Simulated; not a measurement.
Correlation energies from several functionals, in hartree. Species: Bh [Rn] 5f14 6d5 7s2; Co4+ [Ar] 3d5. All-electron calculation, non-relativistic Kohn-Sham, PBE, spin-polarised, spherical densities, point nucleus. Program: a radial shooting solver on a logarithmic mesh with Libxc functionals. Every spin shell is full or empty, so the densities are truly spherical. Functionals are evaluated on that one density, not self-consistently.

functional       Bh     Co4+
PW92        -11.543  -2.0648
VWN5        -11.588  -2.0752
PZ          -11.554  -2.0524
LYP         -5.9078  -1.0681
AM05        -10.947  -1.8978
OP (B88)    -5.8187  -1.0374
revTPSS     -7.0227  -1.0641
SCAN        -7.0509  -1.0330
r2SCAN      -7.0528  -1.0409
B95         -8.7275  -1.2570

Of two timed runs behind this, the shorter needed 0.16 s of wall time and the longer 0.38 s, on one thread (processor not recorded).
